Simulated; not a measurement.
Dy, configuration [Kr] 4d10 4f10 5s1 5p6 6s2 6p1 (not the ground configuration). Method: Dirac Kohn-Sham, PBE, spin-unpolarised, spherical densities, point nucleus; open shells fill j = l - 1/2 first; computed with a radial shooting solver on a logarithmic mesh with Libxc functionals.

Radial electron density D(r) = 4 pi r^2 rho(r):

```
   r/bohr * D(r) (the largest magnitude, 117, reaches the edge; | marks zero)
 0.001036 | *
 0.001216 |  *
 0.001427 |   *
 0.001675 |    *
 0.001949 |     *
 0.002288 |       *
 0.002685 |         *
  0.00315 |            *
 0.003668 |              *
 0.004304 |                  *
 0.005051 |                     *
  0.00588 |                         *
   0.0069 |                             *
 0.008097 |                                 *
 0.009502 |                                     *
  0.01106 |                                        *
  0.01298 |                                         *
  0.01523 |                                          *
  0.01788 |                                         *
  0.02081 |                                       *
  0.02442 |                                     *
  0.02866 |                                     *
  0.03363 |                                      *
  0.03916 |                                         *
  0.04595 |                                              *
  0.05392 |                                                   *
  0.06277 |                                                      *
  0.07367 |                                                     *
  0.08645 |                                                *
   0.1014 |                                           *
   0.1181 |                                         *
   0.1386 |                                           *
   0.1626 |                                               *
   0.1909 |                                                *
   0.2222 |                                          *
   0.2607 |                                *
    0.306 |                       *
   0.3562 |                     *
    0.418 |                       *
   0.4906 |                         *
   0.5757 |                       *
   0.6702 |                  *
   0.7865 |            *
   0.9229 |        *
    1.083 |     *
    1.261 |    *
     1.48 |   *
    1.736 | *
    2.038 |*
    2.372 |*
    2.784 |*
    3.267 |*
    3.803 *
    4.463 *
    5.237 *
    6.146 *
    7.155 *
    8.396 *
    9.853 *
    11.56 *
    13.46 *
```

D(r) has 4 maxima, at r = 0.0146, 0.0648, 0.182, 0.498 bohr, and minima at 0.0284, 0.119, 0.353 bohr, inside which lie 2.02, 11.19, 29.47 electrons.

Run time: the run behind this needed 0.15 s on one thread (processor not recorded).
